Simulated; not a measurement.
Reactions of C3H7ClSi, SMILES `ClC[SiH]1CC1`.

Isolated molecules relaxed with PBE0-D4/def2-TZVP; ΔE leaves out vibrations. CBS: MP2 limit from def2 TZ/QZ plus the TZ coupled-cluster correction, frozen cores. This one scheme is used for every species, atoms too. For atomizations the MP2-based limit and the directly extrapolated one differ by several kJ/mol either way, and by 10 to 25 for some Ge, Se and Sn compounds, so smaller differences from it don't rank the levels. DFT in def2-TZVPP. Open shells (•) are unrestricted, without spin–orbit coupling. Spin–orbit coupling would lower the free atoms: a little for C, Cl, Si. def2 core potentials past Kr. For Te outer-core shells are correlated without core-valence functions, so the limit isn't a true one: a few kJ/mol of doubt a bond, and 10 to 20 or more in all where bonds break to atoms. One conformer a species, not always the lowest.

```
                                                               reaction  ωB97M-V (kJ/mol)
                                   `ClC[SiH]1CC1` → `C[C@H]1C[Si@H]1Cl`              -128
                       `ClC[SiH]1CC1` + H₂Te → `[TeH][SiH]1CC1` + `CCl`               -69
                     `ClC[SiH]1CC1` + `BBC` → `BB(C)CCl` + `C1C[SiH2]1`               -18
                                      `ClC[SiH]1CC1` → `C=C([SiH3])CCl`                -7
                            `ClC[SiH]1CC1` + H₂S → `S[SiH]1CC1` + `CCl`               -66
                           `ClC[SiH]1CC1` + HCl → `Cl[SiH]1CC1` + `CCl`              -102
`ClC[SiH]1CC1` + `O[SiH]([SiH3])S` → `S[SiH]1CC1` + `O[SiH]([SiH3])CCl`                 0
                                   `ClC[SiH]1CC1` → `C[Si@H]1C[C@H]1Cl`               -16
                                       `ClC[SiH]1CC1` → `C[Si]1(Cl)CC1`              -180
                               `ClC[SiH]1CC1` → 3 C• + Cl• + 7 H• + Si•              4391
```

(1) Give the CCSD(T)/CBS values in the same order. (Estimate.)

Largest T1 diagnostic: 0.012, for `O[SiH]([SiH3])S`.

## Answers

(1) The program gave: -129, -78, -18, -16, -67, -101, 0, -15, -178, 4369 kJ/mol.

Wall-clock times of runs on species here (2 to 12 atoms): PBE0-D4/def2-TZVPP single point (17 runs), 0.2 to 4.5 s each; B97M-V/def2-TZVPP single point (12 runs), 0.55 to 13 s each; wB97M-V/def2-TZVPP single point (17 runs), 0.7 to 16 s each; PBE0-D4/def2-TZVP relaxation (17 runs), 0.6 to 52 s each; PBE0-D4/def2-TZVP vibrational analysis (12 runs), 1.5 s to 3.1 min each; CCSD(T)/def2-TZVPP single point (17 runs), 0.25 s to 4.3 min each. They ran on 2 to 4 threads of various AMD EPYC, Arm Neoverse and Intel Xeon processors (where recorded). Some hosts were shared, and the program was a development build.
